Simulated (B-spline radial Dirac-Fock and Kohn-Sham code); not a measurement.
**Cm: non-radiative channels of the 1s vacancy**

System: atomic curium, configuration 1s2 2s2 2p6 3s2 3p6 3d10 4s2 4p6 4d10 4f14 5s2 5p6 5d10 5f9 6s2 6p6 6d1 (an excited configuration).

Level of theory: a relativistic independent-particle model: LDA orbitals of the hole state, radiative multipoles to third order, Auger rates from the Coulomb interaction with a continuum orbital, Dirac-Fock energies; a radial finite-basis atomic code. Kinetic energies are configuration averages from the vacuum level; the two-hole energies are estimated from single-hole states. The rates lack the Breit term, which in heavy atoms raises K-L1L1 and K-L1L2.

```tsv
transition	kinetic energy (eV)	width (meV)	share (%)
K-L1L1	78841.0	233	10.5
K-L1L2	79723.3	382	17.2
K-L2L2	80492.9	22.4	1.0
K-L1L3	84452.2	182	8.2
K-L2L3	85262.9	393	17.7
K-L3L3	89982.6	118	5.3
K-L1M1	97238.1	96.2	4.3
K-L1M2	97616.2	90.2	4.1
K-L2M1	98103.9	63.4	2.9
K-L1M3	98737.9	46.0	2.1
K-L2M3	99609.3	83.7	3.8
K-L1N1	101963.0	25.9	1.2
K-L1N2	102141.7	24.3	1.1
K-L3M1	102793.8	28.9	1.3
K-L3M2	103177.7	70.5	3.2
K-L3M3	104303.3	50.4	2.3
```

The listed channels hold 86 % of the non-radiative rate. Summed by principal shells, of 2.22 eV in all: KLL 60.0 %, KLM 26.1 %, KLN 6.9 %, KMM 2.7 %, KLO 1.8 %, KMN 1.4 %.

Values without a named source are computed, but for edge energies of neutral atoms, which are taken from tables.
